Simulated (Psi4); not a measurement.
Psi4 was given this input:
```
memory 2 GB

molecule mol {
-1 1
F     2.753039    0.841414    0.273557
C     1.866212   -0.129700    0.446735
F     2.389978   -1.055218    1.239577
C     0.668284   -0.146229   -0.035936
C    -0.545932   -0.207170   -0.611925
F    -0.679209   -0.794334   -1.814821
C    -1.713294    0.296175   -0.062415
F    -2.896476    0.232771   -0.631576
F    -1.750845    0.899983    1.108957
}

set {
  basis sto-3g
  reference rks
}

energy('b3lyp')
print_variables()
```

What number of basis functions does B3LYP/STO-3G run with Psi4 give?

45

Give the total energy at the level B3LYP/STO-3G.

-642.1912 Eh

Give the nuclear repulsion energy at the level B3LYP/STO-3G.

432.6648 Eh

A gas-phase anion may not be bound at this level; its values then depend on the basis.
